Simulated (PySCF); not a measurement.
## NQR parameters of `[O+]#[C-]->[Ru+]1234([Cl])(<-[C-]#[O+])<-[cH]5[cH]->1[cH]->2[cH-]->3[cH]->45`, C₇H₅ClO₂Ru

Bonds: Ru1-C2, Ru1-C3, Ru1-C4, Ru1-C5, Ru1-C6, Ru1-C12, Ru1-C14, Ru1-Cl16, C2-C3, C2-C6, C3-C4, C4-C5, C5-C6, C12-O13, C14-O15. C2 carries H7; C3 carries H8; C4 carries H9; C5 carries H10; C6 carries H11.

Method: field gradients with picture change at PBE0/pcSseg-1 (x2c-TZVPall-2c with s functions decontracted on Ru, pcSseg-1 with s functions decontracted on Cl), spin–orbit X2C-1e with SNSO screening, gas phase, Gaussian nuclear model, PBE0-D3(BJ)/def2-SVP geometry; PySCF 2.14.0.

Quadrupole moments (barn): 35Cl -0.08165, 17O -0.02558.

(1) Give Vzz, the asymmetry η and eQq/h.

(2) Where would the pure NQR of 35Cl at Cl16 lie?

(3) What do the heavy atoms' gradients become without picture change?

## Answers

(1) 
```json
{"nucleus": "35Cl", "atoms": "Cl16", "Vzz (au)": "2.842", "η": "0.02", "eQq/h (MHz)": "-54.5"}
{"nucleus": "17O", "atoms": "O13/O15", "Vzz (au)": "0.180", "η": "0.70", "eQq/h (MHz)": "-1.08"}
```

(2) I = 3/2: ν = ½|eQq/h|(1 + η²/3)^½ = 27 MHz, an estimate for the free molecule; solids mostly lie some per cent lower.

(3) 
| atoms | with picture change | without |
| --- | --- | --- |
| Ru1 | 1.342 | 1.325 |

Vzz in au. Without picture change the untransformed operator acts on decoupled orbitals, whose amplitude near the nucleus is too large, though p and d parts of opposite sign can make the total fall.

Time and hardware: the PySCF run behind this (16 atoms in its input) needed 5.7 min on one thread of AMD EPYC 9B45, with a peak memory of 2.2 GiB. The host was shared with other jobs.
